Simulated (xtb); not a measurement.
Here is a job for xtb: carbonyl sulfide in a triplet state, which is an excited state (the ground state is a singlet).
```
$ xtb mol.xyz --gfn 2 --uhf 2 --opt vtight --json

# file mol.xyz
3

O     -1.30267681     0.08229688    -0.03342177
C     -0.14946228     0.04173824    -0.01282402
S      1.38389714    -0.06862042    -0.00394341
```

Task: What is the computed total energy at the end of the optimisation (GFN2-xTB in xtb 6.7.1)?

Result: -9.3155 Eh

Task: What is the computed dipole moment (GFN2-xTB)?

Result: 0.83 D
